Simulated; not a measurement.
Breaking the Se1–H2 bond in CH4OSe (SMILES CO[SeH]) (multiplicity 1 held, fragments rigid). Energies count from the point at 1.484 Å.
Geometry at that point (charge 0, multiplicity 1):
```xyz
7

Se    -0.41492    -0.17549     0.59532
H     -1.21020    -1.12833    -0.21770
O      1.00207    -0.07275    -0.52900
C      0.82005     0.78151    -1.65533
H      0.54505     1.79564    -1.35453
H      1.78085     0.80237    -2.17191
H      0.05479     0.38992    -2.33273
```

Restricted levels (R-, RO-) in cc, def2 and unpolarised 6-31G sets keep to the state of the molecule at rest. Unrestricted levels (U-) break spin symmetry where that is lower. Levels need not reach the same state.

Cores are frozen in the correlated methods. Filled d and f shells under p-block atoms count as core.

Run with Gaussian orbitals. Values without a source in brackets are computed.

Question: One of these levels gives 418.1 kJ/mol for the energy at R = 4.748 Å. Name it.
A. R-CCSD/cc-pVTZ
B. U-HF/cc-pVTZ
C. R-PBE/cc-pVTZ
D. U-PBE/cc-pVTZ

Answer: C, R-PBE/cc-pVTZ. The others give 225.6 (U-HF/cc-pVTZ), 297.5 (U-PBE/cc-pVTZ), 383.6 (R-CCSD/cc-pVTZ). With the bond stretched this far, CCSD on a closed-shell reference ends too high, as does restricted PBE: these two values show a failure of the restricted methods and are not the bond's true energy.

Doubts at one or more of the structures used: a spin-contaminated determinant (U-HF/cc-pVTZ, U-PBE/cc-pVTZ); a restricted determinant that unrestricted orbitals would lower (R-PBE/cc-pVTZ, R-CCSD/cc-pVTZ); other coupled-cluster roots lie near (R-CCSD/cc-pVTZ).
